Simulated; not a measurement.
Steps of a relaxation of C2H8BSb (`CB[CH2][SbH2]`) with RKS PBE-D4/def2-SVP.

```sh
$ dft run in.yaml --threads 4 --pin off --events-out ev --progress --plain --max-ram 10444MiB
```

```yaml
crystal:
  periodic: [false, false, false]
  atoms:
    - {symbol: C, position_ang: [-0.668400, 1.584000, -0.236500]}
    - {symbol: B, position_ang: [-0.333700, 0.290600, 0.521000]}
    - {symbol: C, position_ang: [1.058200, -0.393000, 0.312100]}
    - {symbol: Sb, position_ang: [0.915800, -2.371300, -0.501700]}
    - {symbol: H, position_ang: [-1.605600, 1.433400, -0.899800]}
    - {symbol: H, position_ang: [-0.953700, 2.438200, 0.488500]}
    - {symbol: H, position_ang: [0.148800, 1.969400, -0.887000]}
    - {symbol: H, position_ang: [-1.080900, -0.186900, 1.239800]}
    - {symbol: H, position_ang: [1.724600, 0.220700, -0.322300]}
    - {symbol: H, position_ang: [1.602500, -0.466500, 1.332200]}
    - {symbol: H, position_ang: [-0.317500, -1.806800, -1.681600]}
    - {symbol: H, position_ang: [-0.413200, -2.766900, 0.669200]}
basis:
  gaussian: {orbitals: def2-SVP}
hamiltonian: {xc: pbe, dispersion: d4}
relax: {f_tol: 0.03, max_steps: 200}
```

Positions (Å) and forces (eV/Å) along the path, 9 of 9 steps:

```xyz
12
step=1 energy=-9410.9705 eV
C    -0.668    1.584   -0.236   -1.347    1.506   -0.582
B    -0.334    0.291    0.521    1.713    0.097   -1.098
C     1.058   -0.393    0.312    0.858    1.028    1.735
Sb    0.916   -2.371   -0.502   -1.317   -0.440   -0.066
H    -1.606    1.433   -0.900    0.900    0.221    0.748
H    -0.954    2.438    0.488    0.165   -0.939   -0.700
H     0.149    1.969   -0.887   -0.133   -0.047    0.035
H    -1.081   -0.187    1.240   -1.407   -0.834    1.407
H     1.725    0.221   -0.322    0.137   -0.064   -0.205
H     1.603   -0.467    1.332   -0.614   -0.236   -1.028
H    -0.318   -1.807   -1.682    0.427   -0.321    0.347
H    -0.413   -2.767    0.669    0.617    0.030   -0.593
12
step=2 energy=-9411.2280 eV
C    -0.689    1.625   -0.265   -0.621    0.438   -0.375
B    -0.287    0.345    0.528    0.799   -0.015   -0.266
C     1.118   -0.328    0.370   -0.091    0.392    0.858
Sb    0.798   -2.344   -0.488    1.380   -0.137   -0.438
H    -1.623    1.449   -0.873    0.328    0.057    0.219
H    -0.995    2.443    0.446    0.126   -0.320   -0.163
H     0.092    2.032   -0.941   -0.061   -0.037    0.034
H    -1.051   -0.135    1.313   -0.425   -0.225    0.435
H     1.834    0.231   -0.271   -0.019   -0.221   -0.060
H     1.614   -0.518    1.372   -0.313   -0.157   -0.624
H    -0.336   -1.950   -1.692   -0.395    0.299   -0.253
H    -0.399   -2.905    0.535   -0.708   -0.072    0.634
12
step=3 energy=-9411.3443 eV
C    -0.713    1.621   -0.288   -0.114    0.064   -0.174
B    -0.276    0.372    0.555    0.271   -0.282   -0.217
C     1.109   -0.332    0.398    0.184    0.121    0.365
Sb    0.865   -2.334   -0.525    0.195    0.004   -0.198
H    -1.660    1.426   -0.843    0.052   -0.037    0.039
H    -0.985    2.449    0.405    0.038   -0.011    0.035
H     0.041    2.004   -1.007   -0.034   -0.037    0.040
H    -1.055   -0.096    1.369   -0.053    0.021    0.117
H     1.866    0.172   -0.242   -0.061    0.014    0.128
H     1.580   -0.646    1.365   -0.125    0.140   -0.249
H    -0.315   -1.866   -1.695   -0.114    0.089   -0.100
H    -0.381   -2.823    0.541   -0.241   -0.086    0.214
12
step=4 energy=-9411.4031 eV
C    -0.726    1.530   -0.328   -0.025   -0.130   -0.148
B    -0.237    0.340    0.578    0.064    0.146    0.057
C     1.165   -0.313    0.469   -0.003   -0.011    0.085
Sb    0.818   -2.251   -0.589   -0.065    0.028   -0.011
H    -1.700    1.286   -0.807    0.020    0.044   -0.014
H    -0.951    2.400    0.329    0.012   -0.010    0.039
H    -0.011    1.864   -1.108   -0.035   -0.017   -0.013
H    -1.004   -0.045    1.453    0.048   -0.112   -0.013
H     1.935    0.213   -0.128   -0.014    0.018   -0.047
H     1.609   -0.681    1.416   -0.021   -0.018    0.020
H    -0.359   -1.674   -1.732    0.023    0.085    0.041
H    -0.462   -2.725    0.481   -0.005   -0.023    0.005
12
step=5 energy=-9411.4270 eV
C    -0.735    1.461   -0.362    0.045   -0.131    0.023
B    -0.199    0.339    0.616   -0.240    0.106   -0.104
C     1.205   -0.295    0.525   -0.011   -0.069    0.017
Sb    0.770   -2.180   -0.620   -0.093    0.098   -0.013
H    -1.727    1.180   -0.785    0.098    0.080    0.025
H    -0.932    2.367    0.258   -0.009   -0.027   -0.041
H    -0.050    1.754   -1.188   -0.074   -0.047    0.057
H    -0.968   -0.043    1.497    0.130   -0.022   -0.039
H     1.982    0.230   -0.065    0.008   -0.003   -0.070
H     1.638   -0.711    1.454    0.024   -0.026    0.068
H    -0.385   -1.486   -1.731    0.085    0.012    0.117
H    -0.523   -2.671    0.434    0.037    0.029   -0.040
12
step=6 energy=-9411.4357 eV
C    -0.738    1.438   -0.368   -0.006   -0.107   -0.033
B    -0.203    0.317    0.606   -0.116    0.068    0.023
C     1.217   -0.288    0.535   -0.075   -0.003   -0.006
Sb    0.760   -2.157   -0.616   -0.052    0.014   -0.025
H    -1.743    1.181   -0.771    0.069    0.055    0.007
H    -0.902    2.356    0.244    0.008   -0.018   -0.003
H    -0.063    1.706   -1.207   -0.044   -0.018    0.030
H    -0.966   -0.092    1.479    0.099    0.015   -0.040
H     1.989    0.240   -0.058    0.011   -0.002   -0.046
H     1.649   -0.704    1.464    0.021   -0.022    0.061
H    -0.382   -1.427   -1.710    0.053    0.015    0.064
H    -0.541   -2.626    0.435    0.032    0.002   -0.032
12
step=7 energy=-9411.4096 eV rejected
C    -0.753    1.410   -0.385    0.019    0.130    0.021
B    -0.215    0.327    0.621   -0.040   -0.226    0.008
C     1.199   -0.291    0.571    0.072   -0.073   -0.226
Sb    0.783   -2.123   -0.640   -0.217   -0.128    0.159
H    -1.765    1.212   -0.798    0.021   -0.101    0.080
H    -0.888    2.325    0.240    0.021    0.057   -0.057
H    -0.074    1.674   -1.223    0.017   -0.016    0.022
H    -0.946   -0.066    1.521   -0.062    0.057    0.002
H     1.960    0.162   -0.086    0.191    0.340    0.076
H     1.653   -0.707    1.492   -0.045    0.033   -0.020
H    -0.371   -1.371   -1.699    0.026    0.028    0.019
H    -0.506   -2.608    0.420   -0.004   -0.102   -0.084
12
step=8 energy=-9411.4398 eV
C    -0.742    1.425   -0.372   -0.003   -0.046   -0.016
B    -0.209    0.315    0.612   -0.057    0.030    0.022
C     1.213   -0.288    0.544   -0.036    0.006   -0.016
Sb    0.764   -2.147   -0.623   -0.031    0.008   -0.014
H    -1.758    1.191   -0.758    0.036    0.027    0.004
H    -0.873    2.355    0.230    0.007   -0.018   -0.008
H    -0.074    1.668   -1.224   -0.025   -0.007    0.010
H    -0.961   -0.086    1.494    0.042    0.003   -0.015
H     1.981    0.241   -0.055    0.009   -0.003   -0.019
H     1.647   -0.701    1.473    0.015   -0.009    0.037
H    -0.372   -1.396   -1.704    0.029    0.008    0.034
H    -0.539   -2.632    0.418    0.015    0.001   -0.019
12
step=9 energy=-9411.4419 eV
C    -0.751    1.398   -0.377   -0.013    0.006    0.023
B    -0.207    0.316    0.631    0.009    0.021   -0.004
C     1.214   -0.288    0.557    0.006   -0.013    0.019
Sb    0.762   -2.133   -0.627   -0.003   -0.004   -0.001
H    -1.776    1.172   -0.738    0.002   -0.002    0.005
H    -0.857    2.346    0.201    0.009   -0.011   -0.011
H    -0.098    1.609   -1.248    0.005   -0.002   -0.007
H    -0.938   -0.057    1.541   -0.009   -0.016   -0.007
H     1.980    0.235   -0.049   -0.004    0.006   -0.003
H     1.654   -0.702    1.485    0.003    0.014   -0.009
H    -0.333   -1.341   -1.717    0.002   -0.002   -0.004
H    -0.571   -2.610    0.375   -0.008    0.003    0.000
```

It took 9 s on 4 threads of an Intel Xeon Platinum 8488C on a shared host, with 0.17 GiB of host memory at the peak.
